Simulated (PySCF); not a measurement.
Geometry:
| atom | x (Å) | y (Å) | z (Å) |
| --- | --- | --- | --- |
| Ga1 | -0.049 | -0.057 | -0.853 |
| C2 | 0.111 | 0.066 | 1.392 |
| O3 | 0.186 | 0.110 | 2.508 |
| F4 | 1.662 | -0.048 | -1.182 |
| F5 | -0.955 | 1.415 | -1.067 |
| F6 | -0.892 | -1.582 | -0.868 |

Geometry: PBE0-D3(BJ)/def2-SVP; GIAO shifts from PySCF 2.14, gas phase, non-relativistic, averaged over equivalent atoms.

At PBE0/pcSseg-1 (pcSseg-2 on Ga) (148 basis functions, 14 s wall time on 1 thread of an Arm Neoverse V2, shared host):
| atoms | δ (ppm) |
| --- | --- |
| Ga1 | 150.6 |
| C2 | 176.7 |
| O3 | 399.2 |
| F4/F5/F6 | -191.3 |

δ = σ(ref) − σ, references computed at the same level: 71Ga (σ = 1817.03 ppm) against [Ga(H2O)6]3+; TMS for 13C (σ = 184.41 ppm); H2O for 17O (σ = 334.56 ppm); 19F (σ = 177.25 ppm) vs CFCl3.

Problem. What do these become at PBE/pcSseg-1 (pcSseg-2 on Ga)?

Solution. 
```
   atoms  δ at PBE/pcSseg-1 (pcSseg-2 on Ga)  change
     Ga1                               147.1    -3.5
      C2                               168.3    -8.4
      O3                               394.2    -5.0
F4/F5/F6                              -189.0    +2.3
```

Referencing at the same level of theory: [Ga(H2O)6]3+ for 71Ga (1747.17 ppm); TMS for 13C (180.03 ppm); 17O (334.63 ppm) vs H2O; 19F (144.73 ppm) against CFCl3.

The largest change is at C2 (carbon bonded to Ga, O). Cost: 148 basis functions, 13 s wall time on 1 thread of an Arm Neoverse V2, shared host.

Relativistic effects, spin–orbit coupling among them, are left out; they matter for Ga and for the light atoms bonded to it. Unscaled 19F shifts against computed CFCl3 carry errors that often reach 10 to 50 ppm. Unscaled 17O shifts of doubly bonded oxygen tend to come out too high, by tens of ppm or more. Experimental scales use liquid or dissolved standards, which lie at an offset from isolated H2O (liquid H2O: subtract about 36 ppm).
